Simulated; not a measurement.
Values are calculated unless marked as measured or tabulated.
Fm, configuration [Rn] 5f13 7s1 (not the ground configuration).

Code: a radial shooting solver on a logarithmic mesh with Libxc functionals. Model: scalar-relativistic Kohn-Sham, BLYP, spin-unpolarised, spherical densities, finite nucleus; Fermi nuclear charge, rms radius 5.89 fm (estimated from 0.836 A^(1/3) + 0.57 fm).

Energy parts (hartree):
total: -34694.0781
kinetic: 42389.4788
electron-nucleus: -89314.0572
Hartree: 12782.5068
exchange-correlation: -552.0065

Orbitals (lengths in bohr, moments of r in powers of bohr; <r^-3> diverges for s and p1/2):
orbital	occ.	eigenvalue (hartree)	<r>	<r^-3>	<r^4>
1s	2	-5239.176	0.01200	-	1.239e-07
2s	2	-1012.267	0.05032	-	0.00001623
2p	6	-813.7526	0.04811	68340	0.00001624
3s	2	-262.0276	0.1301	-	0.0005708
3p	6	-207.9526	0.1364	17140	0.0007307
3d	10	-166.9003	0.1246	1751	0.0005717
4s	2	-69.67640	0.2794	-	0.01106
4p	6	-52.07384	0.3047	4708	0.01610
4d	10	-36.43521	0.3149	445.5	0.01977
4f	14	-20.61680	0.3047	102.8	0.02008
5s	2	-15.81732	0.5668	-	0.1799
5p	6	-10.16969	0.6434	1216	0.3069
5d	10	-4.82066	0.7440	96.41	0.5962
6s	2	-2.03586	1.262	-	4.655
6p	6	-0.78302	1.647	165.9	15.15
7s	1	-0.11235	4.179	-	688.9
5f	13	-0.01352	1.213	10.65	23.97

The highest occupied level is 5f at -0.368 eV. Summed over all electrons, <r^2> = 82.45 bohr^2, which gives a Langevin (diamagnetic) susceptibility term of -65.3 x 10^-6 cm^3/mol. The density falls to 0.001 e/bohr^3 at r = 4.67 bohr.

Time and hardware: the run behind this took 0.69 s of wall time on one thread (processor not recorded).
